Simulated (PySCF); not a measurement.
Species: C3H11NOSi.
SMILES with atom numbers: `[CH3:1][N:2]([CH3:3])[Si@H:4]([CH3:5])[OH:6]`

The computed photoelectron lines, unassigned: C 1s: 290.12 (area 1), 291.49 (area 2) eV; N 1s: 404.16 eV; O 1s: 538.07 eV; Si 1s: 1846.85 eV; Si 2p3/2: 106.84 eV.

The calculation used delta-SCF UKS SCAN, pcX-2 on the ionised atom, pcseg-1 elsewhere, spin-free X2C (PySCF 2.14.0). Geometry: PBE0-D3(BJ)/def2-SVP, one conformer, isolated molecule.

(1) Order the carbon atoms by C 1s binding energy.

Results:

(1) 290.12 eV: C5 (Si-methyl carbon); 291.49 eV: C1/C3 (N-methyl carbon). The listed C 1s values span 1.37 eV, from C5 (bonded to 3 H and Si) to C1/C3 (bonded to N and 3 H). Summing the Pauling electronegativity differences to the bonded atoms, each weighted by its formal bond order, gives -1.70 for the lowest site and -0.56 for the highest.

Bonded neighbours of each site: C1/C3: N and 3 H; N2: 2 C and Si; Si4: O, N, C and H; C5: 3 H and Si; O6: H and Si.

Which effective nuclear charge Zeff reproduces each element's mean 1s value in the hydrogen-like formula E = 13.606 eV × Zeff²?

C (Z = 6): mean 291.0 eV, Zeff = 4.62, Z − Zeff = 1.38; N (Z = 7): mean 404.2 eV, Zeff = 5.45, Z − Zeff = 1.55; O (Z = 8): mean 538.1 eV, Zeff = 6.29, Z − Zeff = 1.71; Si (Z = 14): mean 1846.9 eV, Zeff = 11.65, Z − Zeff = 2.35. Means run over the listed sites, weighted by atom count.

One atom of each set of topologically equivalent atoms was ionised and stands for the set; in this conformer not all members are related by symmetry, and their own values weren't computed. 2p3/2 and 2p1/2 are the ΔSCF energy of one spin-free 2p hole plus the eigenvalues of a spin–orbit and ligand-field matrix of the shell. 2p1/2 minus 2p3/2 (ligand field included): Si 0.62 eV.

The run took 72 s wall on Arm Neoverse V2, one thread, no GPU, shared host.

The values belong to the conformer `[CH3:1][N:2]([CH3:3])[Si@H:4]([CH3:5])[OH:6]`: C1–N2–Si4–C5 -20°, H–O6–Si4–N2 51°.
